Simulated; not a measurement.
Results of a calculation; reference values are marked as such.
Pa VI, 86 electrons, occupied as [Rn] (the NIST ground configuration).

Code: a radial shooting solver on a logarithmic mesh with Libxc functionals. Model: non-relativistic Kohn-Sham, TPSS, spin-polarised, spherical densities, point nucleus; meta-GGA in the generalised Kohn-Sham scheme; relativity is left out, which matters for an element this heavy.

Energy parts (hartree):
part                       energy
total                 -25006.0894
kinetic                25001.1193
electron-nucleus      -59141.4566
Hartree                 9559.1232
exchange-correlation    -424.8754

Orbitals (lengths in bohr, moments of r in powers of bohr; <r^-3> diverges for s and p1/2):
\begin{tabular}{lrrrrr}
orbital & occ. & eigenvalue (hartree) & <r^2> & <r^-3> & <r^4> \\ \hline
1s & 2 & -3612.526 & 0.0003687 & - & 3.423e-07 \\
2s & 2 & -626.5338 & 0.005669 & - & 0.00005371 \\
2p & 6 & -605.7939 & 0.004166 & 27170 & 0.00003334 \\
3s & 2 & -158.7846 & 0.03422 & - & 0.001734 \\
3p & 6 & -148.7019 & 0.03125 & 6133 & 0.001508 \\
3d & 10 & -129.9362 & 0.02369 & 1114 & 0.0009664 \\
4s & 2 & -41.34046 & 0.1545 & - & 0.03387 \\
4p & 6 & -36.70502 & 0.1554 & 1570 & 0.03501 \\
4d & 10 & -28.09728 & 0.1551 & 261.0 & 0.03683 \\
4f & 14 & -16.22702 & 0.1480 & 66.42 & 0.03886 \\
5s & 2 & -10.59475 & 0.6578 & - & 0.6030 \\
5p & 6 & -8.81538 & 0.7185 & 368.5 & 0.7321 \\
5d & 10 & -5.71442 & 0.8967 & 51.36 & 1.197 \\
6s & 2 & -3.07076 & 2.927 & - & 11.81 \\
6p & 6 & -2.52059 & 3.468 & 73.51 & 16.78 \\
\end{tabular}

The highest occupied level is 6p at -68.589 eV. Summed over all electrons, <r^2> = 46.65 bohr^2, which gives a Langevin (diamagnetic) susceptibility term of -36.9 x 10^-6 cm^3/mol. The electron density at the nucleus is 5.439e+05 e/bohr^3.

Run time: the run behind this took 0.29 s (wall time) on one thread (processor not recorded).
